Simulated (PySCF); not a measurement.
Isomers of C4H12OSi2, one GFN2-xTB conformer each. Single-point energies are computed at PBE0/pcSseg-1 (PySCF, gas phase, no added dispersion term), electronic only.

```tsv
SMILES	GFN2-xTB relative energy (kcal/mol)
CCO[SiH]1C[SiH2]C1	50.3
C[C@H](O)C1[SiH2]C[SiH2]1	79.3
C[SiH2][SiH2]CCC=O	84.3
[SiH3]O[SiH2]CC1CC1	0.0
O=CCC[SiH2]C[SiH3]	77.6
```

Conformers: `[CH3:1][CH2:2][O:3][SiH:4]1[CH2:5][SiH2:6][CH2:7]1` with C1–C2–O3–Si4 -178°, C2–O3–Si4–C5 -76°; `[CH3:1][C@H:2]([OH:3])[CH:4]1[SiH2:5][CH2:6][SiH2:7]1` with C1–C2–O3–H -64°, C1–C2–C4–Si5 178°; `[CH3:1][SiH2:2][SiH2:3][CH2:4][CH2:5][CH:6]=[O:7]` with C1–Si2–Si3–C4 -177°, Si2–Si3–C4–C5 -172°, Si3–C4–C5–C6 70°, C4–C5–C6–O7 0°; `[SiH3:1][O:2][SiH2:3][CH2:4][CH:5]1[CH2:6][CH2:7]1` with O2–Si3–C4–C5 180°, Si3–C4–C5–C6 80°; `[O:1]=[CH:2][CH2:3][CH2:4][SiH2:5][CH2:6][SiH3:7]` with O1–C2–C3–C4 21°, C2–C3–C4–Si5 -46°, C3–C4–Si5–C6 -41°, C4–Si5–C6–Si7 175°.

What does PBE0/pcSseg-1 give for the same structures?

| SMILES | PBE0/pcSseg-1 E (Eh) | PBE0/pcSseg-1 (kcal/mol) | GFN2-xTB (kcal/mol) | point group |
| --- | --- | --- | --- | --- |
| CCO[SiH]1C[SiH2]C1 | -813.32551 | 0.0 | 50.3 | C1 |
| [SiH3]O[SiH2]CC1CC1 | -813.32484 | 0.4 | 0.0 | C1 |
| C[SiH2][SiH2]CCC=O | -813.28065 | 28.1 | 84.3 | C1 |
| C[C@H](O)C1[SiH2]C[SiH2]1 | -813.27982 | 28.7 | 79.3 | C1 |
| O=CCC[SiH2]C[SiH3] | -813.27821 | 29.7 | 77.6 | C1 |

GFN2-xTB puts [SiH3]O[SiH2]CC1CC1 lowest instead; measured from each level's own lowest isomer, the values differ by up to 56.2 kcal/mol (C[SiH2][SiH2]CCC=O: 84.3 against 28.1). As drawn, the lowest has a four-membered ring and an Si–O bond, which the highest lacks; the highest has a C=O bond, which the lowest lacks. Neighbours under 2.5 kcal/mol apart (CCO[SiH]1C[SiH2]C1 and [SiH3]O[SiH2]CC1CC1; C[SiH2][SiH2]CCC=O and C[C@H](O)C1[SiH2]C[SiH2]1; C[C@H](O)C1[SiH2]C[SiH2]1 and O=CCC[SiH2]C[SiH3]) can change places with a better method, another conformer or zero-point energy.

Which frontier levels, dipoles and rotational constants go with these structures?

```
                   SMILES  HOMO (eV, PBE0/pcSseg-1)  LUMO (eV)  dipole (D)       A, B, C (MHz)
       CCO[SiH]1C[SiH2]C1                     -7.58       0.42        1.29  4146, 850.2, 832.0
      [SiH3]O[SiH2]CC1CC1                     -7.51       0.34        0.80  5357, 641.5, 607.0
       C[SiH2][SiH2]CCC=O                     -7.49      -0.63        2.37  4091, 686.9, 653.6
C[C@H](O)C1[SiH2]C[SiH2]1                     -7.52      -0.07        1.50   2578, 1354, 950.6
       O=CCC[SiH2]C[SiH3]                     -7.67      -1.03        3.68  3022, 944.0, 830.8
```

As an exercise, what shares would exp(−E/RT) give at 1000 K from these electronic energies alone (no entropy, no degeneracies)?

RT = 1.987 kcal/mol: CCO[SiH]1C[SiH2]C1 55.2 %, [SiH3]O[SiH2]CC1CC1 44.8 %, C[SiH2][SiH2]CCC=O under 0.1 %, C[C@H](O)C1[SiH2]C[SiH2]1 under 0.1 %, O=CCC[SiH2]C[SiH3] under 0.1 %.

Timing: 5 timed runs behind this (PBE0/pcSseg-1 NMR shielding; inputs of 19 atoms) took 27 to 93 s of wall time each (median 65 s), on one thread of Arm Neoverse N1 or Intel Xeon at 2.5 GHz (where recorded). Some hosts were shared with other jobs, which can slow a run.
